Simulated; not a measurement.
Values are calculated unless marked as measured or tabulated.
Q: Mean orbital radii <r> (bohr) of the rutherfordium ion Rf7+, [Rn] 5f11, of relativity; Dirac values are averaged over j with weights 2j + 1. Spin-unpolarised spherical Kohn-Sham, PBE, point nucleus unless stated (finite: rms radius 5.9532 fm), a radial shooting solver on a logarithmic mesh with Libxc functionals. A level marked "c x" has the speed of light scaled by that factor and shares open shells by 2j + 1; other Dirac levels either fill j = l - 1/2 first or share by 2j + 1.

| shell | non-rel. |
|---|---|
| 3p | 0.1411 |
| 3d | 0.1217 |
| 4s | 0.3116 |
| 4p | 0.3091 |
| 4d | 0.3014 |
| 4f | 0.2811 |
| 5s | 0.6200 |
| 5p | 0.6383 |
| 5d | 0.6844 |
| 6s | 1.296 |
| 5f | 0.8238 |
| 6p | 1.395 |

Give the values at the level "Dirac, c x 3".

A: 
shell  Dirac, c x 3  change of magnitude (%)
3p           0.1397                    -1.00
3d           0.1213                    -0.29
4s           0.3067                    -1.56
4p           0.3066                    -0.82
4d           0.3008                    -0.19
4f           0.2815                    +0.12
5s           0.6107                    -1.49
5p           0.6336                    -0.74
5d           0.6839                    -0.07
6s            1.278                    -1.44
5f           0.8277                    +0.47
6p            1.386                    -0.62

Timing: of two timed runs behind this, the shorter needed 0.18 s of wall time and the longer 0.26 s, on one thread (processor not recorded).
